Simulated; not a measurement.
The numbers below are computed, except where a source is named.
Species: Re2+. Configuration: [Kr] 4d10 4f14 5s1 5p6 5d5 5f1 (not the ground configuration).

Code: a radial shooting solver on a logarithmic mesh with Libxc functionals. Model: Dirac Kohn-Sham, PBEsol, spin-unpolarised, spherical densities, finite nucleus; open shells fill j = l - 1/2 first; Fermi nuclear charge, rms radius 5.3698 fm.

Energy parts (hartree):
part                       energy
total                 -16705.5111
kinetic                18879.0297
electron-nucleus      -41715.5646
Hartree                 6458.0045
exchange-correlation    -326.9806

Orbitals (lengths in bohr, moments of r in powers of bohr; r(max) is where P^2 peaks):
1s1/2: occ. 2; eigenvalue (hartree) -2628.880; <r> 0.01804; r(max) 0.01124; <r^4> 5.467e-07; <r^2> 0.0004483
2s1/2: occ. 2; eigenvalue (hartree) -456.3799; <r> 0.07561; r(max) 0.06474; <r^4> 0.00008134; <r^2> 0.006823
2p1/2: occ. 2; eigenvalue (hartree) -436.8803; <r> 0.06247; r(max) 0.04803; <r^4> 0.00004883; <r^2> 0.004861
2p3/2: occ. 4; eigenvalue (hartree) -384.0031; <r> 0.07055; r(max) 0.05497; <r^4> 0.00007198; <r^2> 0.006059
3s1/2: occ. 2; eigenvalue (hartree) -106.4416; <r> 0.1970; r(max) 0.1823; <r^4> 0.002997; <r^2> 0.04451
3p1/2: occ. 2; eigenvalue (hartree) -97.70799; <r> 0.1870; r(max) 0.1705; <r^4> 0.002636; <r^2> 0.04077
3p3/2: occ. 4; eigenvalue (hartree) -86.22633; <r> 0.2019; r(max) 0.1848; <r^4> 0.003513; <r^2> 0.04733
3d3/2: occ. 4; eigenvalue (hartree) -71.50500; <r> 0.1765; r(max) 0.1445; <r^4> 0.002373; <r^2> 0.03660
3d5/2: occ. 6; eigenvalue (hartree) -69.01160; <r> 0.1811; r(max) 0.1485; <r^4> 0.002590; <r^2> 0.03840
4s1/2: occ. 2; eigenvalue (hartree) -23.02232; <r> 0.4406; r(max) 0.4132; <r^4> 0.06988; <r^2> 0.2194
4p1/2: occ. 2; eigenvalue (hartree) -19.37500; <r> 0.4451; r(max) 0.4125; <r^4> 0.07594; <r^2> 0.2257
4p3/2: occ. 4; eigenvalue (hartree) -16.69326; <r> 0.4785; r(max) 0.4424; <r^4> 0.1011; <r^2> 0.2606
4d3/2: occ. 4; eigenvalue (hartree) -10.69223; <r> 0.4933; r(max) 0.4382; <r^4> 0.1279; <r^2> 0.2820
4d5/2: occ. 6; eigenvalue (hartree) -10.19642; <r> 0.5046; r(max) 0.4476; <r^4> 0.1399; <r^2> 0.2950
4f5/2: occ. 6; eigenvalue (hartree) -2.63447; <r> 0.5724; r(max) 0.4140; <r^4> 0.3660; <r^2> 0.4055
4f7/2: occ. 8; eigenvalue (hartree) -2.54151; <r> 0.5808; r(max) 0.4189; <r^4> 0.3903; <r^2> 0.4179
5s1/2: occ. 1; eigenvalue (hartree) -4.10740; <r> 1.028; r(max) 0.9349; <r^4> 2.049; <r^2> 1.186
5p1/2: occ. 2; eigenvalue (hartree) -2.98770; <r> 1.120; r(max) 0.9969; <r^4> 3.027; <r^2> 1.418
5p3/2: occ. 4; eigenvalue (hartree) -2.56652; <r> 1.215; r(max) 1.077; <r^4> 4.198; <r^2> 1.668
5d3/2: occ. 4; eigenvalue (hartree) -1.08043; <r> 1.623; r(max) 1.335; <r^4> 15.72; <r^2> 3.051
5d5/2: occ. 1; eigenvalue (hartree) -1.03714; <r> 1.668; r(max) 1.371; <r^4> 17.55; <r^2> 3.223
5f5/2: occ. 1; eigenvalue (hartree) -0.23334; <r> 5.297; r(max) 4.816; <r^4> 1596; <r^2> 31.95
5f7/2: occ. 0; eigenvalue (hartree) -0.23303; <r> 5.311; r(max) 4.828; <r^4> 1608; <r^2> 32.10
6s1/2: occ. 0; eigenvalue (hartree) -0.89755; <r> 2.538; r(max) 2.279; <r^4> 76.28; <r^2> 7.217
6p1/2: occ. 0; eigenvalue (hartree) -0.65188; <r> 3.002; r(max) 2.644; <r^4> 154.1; <r^2> 10.15
6p3/2: occ. 0; eigenvalue (hartree) -0.59689; <r> 3.243; r(max) 2.863; <r^4> 207.8; <r^2> 11.83

The highest occupied level is 5f5/2 at -6.349 eV. The configuration is held as typed, so some empty levels lie below it. The density falls to 0.001 e/bohr^3 at r = 4.23 bohr. The electron density at the nucleus is 1.544e+06 e/bohr^3.

Run on one thread of a shared host, so times are rough (Arm Neoverse N1): 0.26 s of CPU time, 0.26 s wall, 16 iterations on 2299 mesh points.
